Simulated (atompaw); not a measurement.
Reading a pseudo-wave (Cm)

Columns: radius, all-electron u(r) and pseudo u(r) of the 7p shell (level -1.18 eV) of curium in the configuration [Xe] 4f14 5d10 5f7 6s2 6p6 6d1 7s2 7p0; LDA (PW92), scalar-relativistic, PAW (atompaw) scheme, atompaw 4.2.0.5.

```
r (bohr)  all-electron   pseudo
   0.115        0.0523  -0.0133
   0.231       -0.0745  -0.0523
   0.346       -0.0174  -0.1128
   0.462        0.0858  -0.1900
   0.577        0.1124  -0.2753
   0.692        0.0694  -0.3616
   0.808       -0.0048  -0.4416
   0.923       -0.0784  -0.5069
   1.038       -0.1361  -0.5526
   1.154       -0.1729  -0.5751
   1.269       -0.1888  -0.5723
   1.385       -0.1871  -0.5449
   1.500       -0.1714  -0.4961
   1.615       -0.1455  -0.4298
   1.731       -0.1122  -0.3505
   1.846       -0.0747  -0.2652
   1.962       -0.0343  -0.1779
   2.077        0.0068  -0.0949
   2.192        0.0477  -0.0187
   2.308        0.0881   0.0489
   2.423        0.1265   0.1062
   2.538        0.1631   0.1544
   2.654        0.1977   0.1950
   2.769        0.2297   0.2292
   2.885        0.2596   0.2596
   3.000        0.2869   0.2869
```

Problem. How many radial nodes do the two functions have?

Solution. The all-electron 7p function has n − l − 1 = 5 (the table is too coarse to show those close to the nucleus); the pseudo-wave has 1, since 1 lower shell of the same l stays in the valence.

Problem. Is the pseudo-wave norm-conserving?

Solution. No, it belongs to a PAW set: the norm inside the radius is not constrained, and the difference is carried by the augmentation charge.

The atompaw run behind this needed 14 s on one thread (processor not recorded).
